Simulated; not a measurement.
Trial structure: [H8NSi3]+ (intended: bonds 8 H–Si, 3 N–Si), positions of Si1 and N2 exchanged.

```xyz
12

Si    -0.1751     0.0938    -0.0090
N     -1.6072     0.9449    -0.0755
Si    -0.1023    -1.7323    -0.1023
Si     1.4436     0.9319     0.1630
H     -2.1278     1.4158    -1.3471
H     -2.3625     1.2531     1.1304
H      0.4212    -2.0011    -1.4312
H     -1.5028    -2.1162     0.0658
H      0.7614    -2.1288     0.9991
H      1.8958     0.5882     1.5040
H      1.0787     2.3382     0.0171
H      2.2771     0.4126    -0.9143
```
Charge +1, spin multiplicity 1.

Calculation: B3LYP (VWN5)/def2-TZVP, restricted.

After 28 energy evaluations the energy has fallen by 11.08 eV and it rearranges, SMILES [NH2+]=[Si]([SiH3])[SiH3]. Against the start: Newly counted as bonds: N2–H5 (1.45 → 1.01 Å), N2–H6 (1.46 → 1.01 Å). The end point (C2v): minimum.

Final geometry:
```xyz
12

Si    -0.2014     0.1180    -0.0076
N     -1.6394     0.9605    -0.0655
Si    -0.4411    -2.2486    -0.0271
Si     1.7426     1.4862     0.0795
H     -1.7053     1.9714    -0.0652
H     -2.5522     0.5229    -0.1053
H      0.2760    -2.6945    -1.2379
H     -1.8919    -2.5146    -0.0700
H      0.2064    -2.7084     1.2171
H      2.4219     1.1043     1.3331
H      1.2641     2.8819     0.0697
H      2.5203     1.1211    -1.1209
```

Another start of this set ends 0.268 eV lower at this level (the intended structure, bonds 8 H–Si, 3 N–Si; C2v). Bonds are judged by distance (1.2 times the sum of covalent radii, 1.32 for bridging hydrogen, 1.5 where pieces are held stiffly; atoms across a flat four-ring of two O, N, S or halogen bridges, and doubly bridged s-block atoms, are not joined).
